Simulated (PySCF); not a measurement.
A GIAO shielding run with PySCF (density fitting, non-relativistic, gas phase) on SMILES CC(C)[O][GeH2][NH2], C$_{3}$H$_{11}$GeNO:

```
{"job": {"kind": "nmr", "xc": "WP04", "basis": "pcSseg-1", "pop": false}, "charge": 0, "multiplicity": 1}
C     -1.862972    -1.902849    -0.145022
C     -1.159960    -0.622487     0.266047
C     -1.907105     0.619136    -0.199179
O      0.142696    -0.660216    -0.272879
Ge     1.486487     0.302418     0.411852
N      3.070404    -0.481959    -0.006690
H     -2.880899    -1.951743     0.270633
H     -1.928252    -1.958437    -1.242846
H     -1.296224    -2.777013     0.206572
H     -1.107438    -0.598231     1.376522
H     -2.930387     0.646528     0.205963
H     -1.964694     0.633118    -1.298871
H     -1.392695     1.537986     0.124123
H      1.498407     1.712566    -0.204432
H      1.292273     0.309631     1.941249
H      3.333267    -0.401935    -0.985146
H      3.157498    -1.454346     0.275729
```

Hardware: 1 thread of an Arm Neoverse V1, shared host.

Q: How large is the calculation?

A: 76 electrons, 181 basis functions and 1008 auxiliary functions.

Q: How long does it take?

A: 26 s of wall time, with 13 SCF cycles and 4 response iterations. Times on a shared host scatter by some tens of per cent.

Q: And these other runs on the same molecule and hardware: GIAO shielding at PBE0/pcSseg-1; spin–spin coupling at B3LYP/pcJ-1 (pcSseg-1 on Ge)?

A: PBE0/pcSseg-1: 181 functions, 25 s; B3LYP/pcJ-1 (pcSseg-1 on Ge): 286 functions, 95 s.
